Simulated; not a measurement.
A nudged elastic band was laid between two geometries of BrFH3NSi (7 atoms, charge 0, multiplicity 1).

All numbers below come from UKS PBE-D4/def2-SVP.

```yaml
movable_images: 5
climbing_image: yes
spring: 5.0 eV/Å²
optimiser: quadratic models (default)
start_path: through a guess of the saddle point
force_threshold: 0.03 eV/Å
iteration_limit: 60
end_points: relaxed
```

First end point:

```xyz
7
Properties=species:S:1:pos:R:3
N -0.268 1.079 -0.009
Si 0.327 -0.522 0.139
F 0.229 -0.991 1.699
Br -0.853 -2.067 -0.981
H -1.254 1.297 0.153
H 0.138 1.689 -0.721
H 1.744 -0.553 -0.326
```

Last end point:

```xyz
7
Properties=species:S:1:pos:R:3
N 0.274 0.749 -0.171
Si 0.613 -1.325 0.077
F 0.101 -1.132 1.658
Br -1.470 -1.656 -0.994
H -0.618 0.949 0.310
H 0.154 1.000 -1.163
H 1.007 1.348 0.238
```

What changes between the two ends?

Bonds broken: Si2–H7. Bonds formed: N1–H7.

What energy profile does the band end with?

The run converged. The highest image is number 3 of 0 to 6, 251.8 kJ/mol above the first end and 170.6 kJ/mol above the last; the last end lies 81.2 kJ/mol above the first. Neighbouring images differ by up to 1.7 eV, so the band resolves the path poorly. A vibrational analysis at the climbing image gives one clearly imaginary mode, 1336i cm⁻¹: a first-order saddle point. The orbitals stay closed-shell, which can raise the energy where a bond breaks towards radicals; this wasn't checked here.

```json
{"image": "0", "path coordinate (Å)": "0.00", "energy (kJ/mol)": "0.0", "Si2–H7 (Å)": "1.49", "N1–H7 (Å)": "2.61"}
{"image": "1", "path coordinate (Å)": "0.74", "energy (kJ/mol)": "3.5", "Si2–H7 (Å)": "1.49", "N1–H7 (Å)": "2.62"}
{"image": "2", "path coordinate (Å)": "1.49", "energy (kJ/mol)": "85.8", "Si2–H7 (Å)": "1.49", "N1–H7 (Å)": "2.17"}
{"image": "3", "path coordinate (Å)": "2.23", "energy (kJ/mol)": "251.8", "Si2–H7 (Å)": "1.64", "N1–H7 (Å)": "1.45"}
{"image": "4", "path coordinate (Å)": "2.94", "energy (kJ/mol)": "111.7", "Si2–H7 (Å)": "2.26", "N1–H7 (Å)": "1.04"}
{"image": "5", "path coordinate (Å)": "3.65", "energy (kJ/mol)": "81.9", "Si2–H7 (Å)": "2.72", "N1–H7 (Å)": "1.03"}
{"image": "6", "path coordinate (Å)": "4.36", "energy (kJ/mol)": "81.2", "Si2–H7 (Å)": "2.71", "N1–H7 (Å)": "1.03"}
```

What is the geometry of the highest image?


```xyz
7
Properties=species:S:1:pos:R:3
N -0.013 0.905 -0.126
Si 0.440 -0.910 0.134
F -0.109 -1.071 1.682
Br -0.941 -2.162 -1.179
H -0.491 1.487 0.582
H -0.184 1.253 -1.080
H 1.359 0.431 -0.060
```

The band took 12 iterations and of the order of 3 core-minutes.

The run took 93 s on 2 threads of Intel(R) Xeon(R) Platinum 8488C (Sapphire Rapids) (shared host), peak memory 0.18 GiB.
